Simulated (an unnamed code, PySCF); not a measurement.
Gas-phase reaction R1 → P1, each structure at its B3LYP-D3(BJ)/def2-TZVP stationary point, reached from a drawn start; harmonic modes at that level show minima.
R1, C4H5 (SMILES [CH]=CC=C) (charge 0, multiplicity 2):
```xyz
9

C     -1.860    -0.824    -0.267
C     -0.584    -0.529    -0.358
C      0.115     0.469     0.441
C      1.415     0.738     0.316
H     -2.562    -1.495    -0.734
H      0.025    -1.067    -1.092
H     -0.482     1.005     1.170
H      2.034     0.216    -0.405
H      1.899     1.487     0.928
```
P1, C4H5 (SMILES [CH2]C#CC) (charge 0, multiplicity 2):
```xyz
9

C      1.729     0.106     0.474
C      0.336     0.020     0.082
C     -0.843    -0.052    -0.236
C     -2.158    -0.132    -0.593
H      2.275    -0.799     0.196
H      1.826     0.230     1.557
H      2.222     0.958    -0.001
H     -2.716     0.753    -0.867
H     -2.673    -1.084    -0.612
```

| level | reaction energy (kcal/mol) | cost |
|---|---|---|
| HF/cc-pVTZ | -7.58 | - |
| SVWN5/def2-TZVPP | -16.02 | ×0.6 |
| BLYP/def2-TZVPP | -14.55 | ×1 |
| BLYP-D3(BJ)/def2-TZVPP | -13.62 | ×1 |
| revPBE/def2-TZVPP | -14.46 | ×1 |
| revPBE-D4/def2-TZVPP | -13.10 | ×1 |
| r2SCAN-D3(BJ)/def2-TZVPP | -13.90 | ×2 |
| PBE0-D3(BJ)/def2-TZVPP | -13.84 | ×1 |
| BHLYP-D4/def2-TZVPP | -13.23 | ×2 |
| CAM-B3LYP-D3(BJ)/def2-TZVPP | -14.04 | ×2 |
| CAM-B3LYP-D4/def2-TZVPP | -14.05 | ×2 |
| wB97X-V/def2-TZVPP | -13.98 | ×3 |
| wB97M-V/def2-TZVPP | -13.80 | ×3 |
| B2PLYP/def2-TZVPP | -14.17 | ×3 |
| B2PLYP-D3(BJ)/def2-TZVPP | -13.85 | ×3 |
| B2PLYP-D4/def2-TZVPP | -13.92 | ×3 |
| MP2/cc-pVDZ | -19.06 | - |
| SCS-MP2/cc-pVTZ | -21.25 | - |
| SCS-MP2/cc-pVQZ | -21.77 | - |
| MP2/CBS(cc-pVTZ, cc-pVQZ) + ΔCCSD(T)/cc-pVTZ | -13.03 | ×60 |

P less R. No zero-point or thermal terms; open shells are unrestricted. One arrangement of each flexible species, with no search for the lowest.

Cores are frozen in the correlated methods. CBS(a, b) extrapolates the correlation energy as X⁻³ and adds the Hartree–Fock energy of set b.

Doubts at one or more of the structures used: a spin-contaminated determinant (HF/cc-pVTZ, MP2/cc-pVDZ, SCS-MP2/cc-pVTZ, SCS-MP2/cc-pVQZ, MP2/CBS(cc-pVTZ, cc-pVQZ) + ΔCCSD(T)/cc-pVTZ).

Codes used: unnamed code (Gaussian basis) for Hartree–Fock, density functionals and correlated methods; PySCF for the D3/D4 terms. All values are computed, each at the level named.

Costs are rough ratios of core time to PBE/def2-TZVPP (about 11 s over the structures, on one shared machine); a dash marks a level with no comparable run of its own.

The unnamed code is a first-principles code.
